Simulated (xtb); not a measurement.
Input for xtb:
```
$ xtb mol.xyz --gfn 2 --chrg 1 --opt vtight --json

# file mol.xyz
5

C     -0.19358390    -0.07314406    -0.01029342
Te     1.90713545     0.07417065    -0.01971104
H     -0.61509521    -0.78781259    -0.74647691
H     -0.58701959    -0.17608403     1.03997850
H     -0.52715564     0.91819863    -0.34382441
```

Without `--uhf`, this runs CH3Te+ as a singlet. The triplet, with one electron in each of two nearly degenerate Te 5p orbitals, wasn't tried and may lie lower, so the values below are for the singlet only.

Question: Give the total energy at the end of the optimisation at the level GFN2-xTB in xtb.

Answer: -6.1974 Eh

Question: Estimate the HOMO-LUMO gap that GFN2-xTB returns for this input.

Answer: 0.46 eV
